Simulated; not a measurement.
Species: the polonium ion Po68+. Configuration: [Ne] 3s2 3p4 (the NIST ground configuration). Method: non-relativistic Kohn-Sham, TPSS, spin-polarised, spherical densities, point nucleus; open shells are filled with parallel spins first (spin-orbit coupling, left out, can overturn this in heavy ions); meta-GGA in the generalised Kohn-Sham scheme; relativity is left out, which matters for an element this heavy; computed with a radial shooting solver on a logarithmic mesh with Libxc functionals.

Normalised radial functions P(r) = r R(r), r in bohr:

```
   r/bohr * 3s up, o 3p up (the largest magnitude, 2.78, reaches the edge; | marks zero, & curves that meet)
 0.001967                             o   *
   0.0022                             o    *
 0.002442                             o    *
 0.002731                             o     *
 0.003055                             |o    *
 0.003389                             |o     *
 0.003791                             |o     *
 0.004207                             |o      *
 0.004705                             |o      *
 0.005221                             |o      *
 0.005839                             | o      *
 0.006531                             | o      *
 0.007247                             |  o      *
 0.008106                             |  o      *
 0.008995                             |   o     *
  0.01006                             |   o     *
  0.01116                             |    o   *
  0.01249                             |     o  *
  0.01397                             |      o*
   0.0155                             |      *o
  0.01733                             |    *   o
  0.01923                             |   *     o
  0.02151                             | *         o
  0.02387                            *|            o
   0.0267                         *   |             o
  0.02986                       *     |              o
  0.03314                    *        |               o
  0.03706                 *           |               o
  0.04113               *             |               o
    0.046             *               |              o
  0.05104             *               |             o
  0.05709             *               |          o
  0.06386               *             |       o
  0.07085                  *          |  o
  0.07925                       *   o |
  0.08794                      o     *|
  0.09836                o            |     *
   0.1091           o                 |           *
   0.1221       o                     |                 *
   0.1365    o                        |                      *
   0.1515  o                          |                         *
   0.1695   o                         |                          *
    0.188     o                       |                         *
   0.2103        o                    |                      *
   0.2334            o                |                  *
    0.261                o            |             *
    0.292                    o        |         *
    0.324                       o     |     *
   0.3624                          o  |   *
   0.4021                           o | *
   0.4497                            o|*
    0.499                             &
   0.5582                             &
```

3s up: eigenvalue -8048.7 eV, 2 radial nodes at r = 0.0231, 0.0891 bohr, <r> = 0.176 bohr, 90 % of the charge inside 0.253 bohr. 3p up: eigenvalue -7874.6 eV, 1 radial node at r = 0.0765 bohr, <r> = 0.165 bohr, 90 % of the charge inside 0.244 bohr.

The calculation behind this needed 0.07 s of wall time on one thread (processor not recorded).
